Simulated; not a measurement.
Values are calculated unless marked as measured or tabulated.
All-electron atom: Hs+ in [Hg] 5f14 6p5.75 6d5 7s2 7d0.25 (fractional occupations, a model configuration). Level of theory: Dirac Kohn-Sham, PBE, spin-unpolarised, spherical densities, finite nucleus; open shells fill j = l - 1/2 first; Fermi nuclear charge, rms radius 5.97 fm (estimated from 0.836 A^(1/3) + 0.57 fm) (a radial shooting solver on a logarithmic mesh with Libxc functionals).

Normalised radial functions P(r) = r R(r) (large component), r in bohr:

```
   r/bohr * 7p3/2 (the largest magnitude, 0.573, reaches the edge; | marks zero)
 0.001843                             *
   0.0026                             *
 0.003667                             *
 0.005132                             |*
 0.007239                             |*
  0.01021                             | *
   0.0144                             | *
  0.02032                             |  *
  0.02866                             |  *
  0.04043                             | *
  0.05702                            *|
  0.08044                         *   |
   0.1135                          *  |
     0.16                             | *
   0.2258                             |    *
   0.3159                             *
   0.4456                     *       |
   0.6286                           * |
   0.8867                             |         *
    1.251                             |          *
    1.764                         *   |
    2.489        *                    |
     3.51  *                          |
    4.952         *                   |
    6.985                     *       |
    9.853                           * |
     13.9                             *
     19.6                             *
```

7p3/2 (empty): eigenvalue -7.374 eV, 5 radial nodes at r = 0.0509, 0.141, 0.315, 0.671, 1.63 bohr, <r> = 3.95 bohr, 90 % of the charge inside 5.81 bohr.

The run behind this took 0.2 s on one thread of AMD EPYC 7R43. The host was shared with other jobs.
